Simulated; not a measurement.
The numbers below are computed, except where a source is named.
Lr42+, configuration [Kr] 4d10 4f14 5s1. Code: a radial shooting solver on a logarithmic mesh with Libxc functionals. Model: Dirac Kohn-Sham, LB94 model potential, spin-unpolarised, spherical densities, finite nucleus; Fermi nuclear charge, rms radius 5.95 fm (estimated from 0.836 A^(1/3) + 0.57 fm).

Spin-orbit splittings of the eigenvalues, e(l+1/2) - e(l-1/2), with zeta = 2 splitting/(2l+1) and mean radii in bohr:

shell  occ.  splitting (eV)  zeta (eV)  <r> j=l-1/2  <r> j=l+1/2
2p        6            6887       4591      0.03721      0.04906
3p        6            1640       1093       0.1144       0.1354
3d       10           308.6      123.4       0.1158       0.1218
4p        6           462.1      308.1       0.2585       0.2965
4d       10           82.30      32.92       0.2876       0.2979
4f       14           24.24      6.927       0.2754       0.2801

Time and hardware: the run behind this took 0.16 s (wall time) on one thread (processor not recorded).
